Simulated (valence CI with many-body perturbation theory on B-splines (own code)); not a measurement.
**Mc LI: magnetic and hyperfine properties of the levels**

Computed by valence CI with perturbative core correlation (CI+MBPT): five valence electrons over a frozen Dirac-Fock core [Kr] 4d10 4f14, a basis of 9 s, 9 p, 8 d, 6 f, 3 g, 1 h functions for each j, with the one-electron correlation potential Σ1, the two-electron term Σ2, the three-electron term Σ3, Breit, model QED; selected CI, second order for the rest (own B-spline code, finite nucleus).

No measured spectrum was set against this ion. As an estimate, large intervals hold to a few tenths of a per cent, small ones and those within an open d or f shell to about a per cent. The list stops below the first excitations out of the core. The start configuration was taken from a lighter ion of the sequence.

A/g_I is the dipole constant over the nuclear g factor μ/I (μ in nuclear magnetons, uniformly magnetised nucleus), B/Q the quadrupole constant per barn. Both hold the static response of the core; the bare values leave it out. Large factors of s and p1/2 electrons are usually good to 5 to 10 %; those of open d and f shells near neutrality can be off by tens of per cent, and small factors of p3/2, d and f electrons come from cancelling terms and can be off by a factor of two or in sign, in half-filled shells by more. B is blank for J = 1/2, where it vanishes, and for nearly pure S terms. Energies count from the lowest level.

Levels are named by their leading jj configuration (3d3/2^4 stands for four electrons in 3d with j = 3/2), which in mixed levels can hold well under half, so a name can repeat and another be missing.

```tsv
Level	E (cm⁻¹)	g	A/g_I (MHz)	A/g_I bare	B/Q (MHz/b)	B/Q bare
(5s^2 5p1/2^2 5p3/2) J=3/2	0	1.336	86800	80900	229000	220000
(5s^2 5p1/2^2 5d3/2) J=3/2	1452100	0.790	49200	45900	44300	40400
(5s^2 5p1/2^2 5d5/2) J=5/2	1928800	1.198	14900	14200	29600	25500
(5s^2 5p1/2 5p3/2^2) J=3/2	2560500	1.462	-592000	-576000	13000	12600
(5s^2 5p1/2 5p3/2^2) J=5/2	2596000	1.194	766000	739000	708	748
(5s^2 5p1/2 5p3/2^2) J=1/2	2648400	0.657	3480000	3370000
```

Timing: the calculation behind this took 86 s on one thread of Arm Neoverse V2. The host was shared with other jobs, which can slow a run.
